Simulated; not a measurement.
Isolated molecules relaxed with PBE0-D4/def2-TZVP; ΔE leaves out vibrations. CBS: MP2 limit from def2 TZ/QZ plus the TZ coupled-cluster correction, frozen cores. Functionals use def2-TZVPP. B3LYP here is the variant with VWN-RPA as its local correlation; programs differ in this. For Ga outer-core shells are correlated without core-valence functions, which leaves a few kJ/mol of doubt a bond. Scalar relativity is left out up to krypton. Each species was taken in one conformer, which may not be the lowest.

Consider the isomerisation: `C[S][Ga]([CH3])[F]` → `[CH3][Ga]([SH])[CH2]F`.

```csv
level,ΔE (kcal/mol),difference from CCSD(T)/CBS
PBE0-D4,35.7,-1.2
B3LYP-D4,36.1,-0.8
ωB97X-V,36.2,-0.7
ωB97M-V,35.9,-1.0
B2PLYP,37.2,0.3
PBE0,35.5,-1.4
HF/def2-TZVPP,37.4,0.5
CCSD/def2-TZVPP,36.3,-0.6
CCSD(T)/def2-TZVPP,36.5,-0.4
SCS-MP2/def2-QZVPP,38.8,1.9
CCSD(T)/CBS,36.9,0
```

Largest T1 diagnostic among the species: 0.013.

CCSD(T)/CBS has its own doubt, a few kJ/mol and more with outer-core shells, so smaller differences from it don't rank the levels.

Wall times of runs on species here (11 atoms): PBE0-D4/def2-TZVPP single point (2 runs), 1.4 to 3.7 s each; CCSD(T)/def2-TZVPP single point (2 runs), 80 s to 4.8 min each. They ran on 4 threads of AMD EPYC 9R45 or Arm Neoverse V2. The hosts were shared, so the times are rough. The program was a development build.
